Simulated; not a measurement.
An input meant for the cluster Li₉H₈⁺ (charge 1, singlet; atoms displaced at random, 0.08 Å in each coordinate).

```yaml
crystal:
  periodic: [false, false, false]
  atoms:
    - {symbol: Li, position_ang: [1.621232, -0.198966, -2.769295]}
    - {symbol: Li, position_ang: [-0.834416, 1.104079, -0.054118]}
    - {symbol: Li, position_ang: [0.032129, -1.310449, -1.058461]}
    - {symbol: Li, position_ang: [0.512903, -0.916208, 1.442331]}
    - {symbol: Li, position_ang: [-3.095142, 2.543788, 1.515293]}
    - {symbol: Li, position_ang: [-0.743981, 1.441645, 3.074356]}
    - {symbol: Li, position_ang: [-2.471064, -0.003256, 1.067058]}
    - {symbol: Li, position_ang: [2.501942, -2.219167, -1.361341]}
    - {symbol: Li, position_ang: [2.236235, 0.251759, -0.485556]}
    - {symbol: H, position_ang: [0.389874, 0.842934, 1.678714]}
    - {symbol: H, position_ang: [1.072859, -1.948492, -2.411897]}
    - {symbol: H, position_ang: [1.570466, -1.410420, 0.297765]}
    - {symbol: H, position_ang: [-2.451674, 1.247703, 2.446129]}
    - {symbol: H, position_ang: [3.118804, -0.331158, -1.788993]}
    - {symbol: H, position_ang: [-1.152534, -0.990024, 0.400204]}
    - {symbol: H, position_ang: [-2.432567, 1.494280, 0.219999]}
    - {symbol: H, position_ang: [0.468111, 0.517032, -1.316127]}
basis:
  gaussian: {orbitals: def2-mTZVP}
total_charge: 1
magnetization: {spin_polarized: true, initial_magnetization: 1}
hamiltonian: {xc: {name: PBE0}}
scf: {lower_state_search: full}
output: {forces: true}
```

```sh
$ dft run in.yaml --threads 4 --pin off --events-out ev --progress --plain --max-ram 3916MiB
```

It prints (some lines left out):

```
Error: a molecule whose nuclei and cores have a total charge of 35 cannot have a net charge of 1 together with 1 unpaired electrons
```

(1) What is wrong with this run?

Answers

(1) The number of unpaired electrons doesn't fit the electron count. The program refused the input.

Timing: the calculation behind this (17 atoms in its input) lasted 0.05 s of wall time on 4 threads of Arm Neoverse V1. The host was shared with other jobs. The program was a development build.
